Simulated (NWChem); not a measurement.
```
             SMILES  formula  geometry optimised at
-  ----------------  -------  ---------------------
A  [GeH2]([SH])[SH]   GeH4S2          PBE0/def2-SVP
B    [SH][HfH2][SH]   HfH4S2          PBE0/def2-SVP
C      [F][GeH2][F]   GeH2F2          PBE0/def2-SVP
D      [F][ZrH2][F]   ZrH2F2          PBE0/def2-SVP
```

Problem. Rank by vertical ionisation energy (ΔSCF), lowest first, as NWChem gives it at PBE/def2-SVP; def2 core potentials past Kr. Flexible species stand in one conformer each, which need not be the lowest.

Solution. A (8.95 eV), B (9.45 eV), D (10.70 eV), C (11.90 eV)
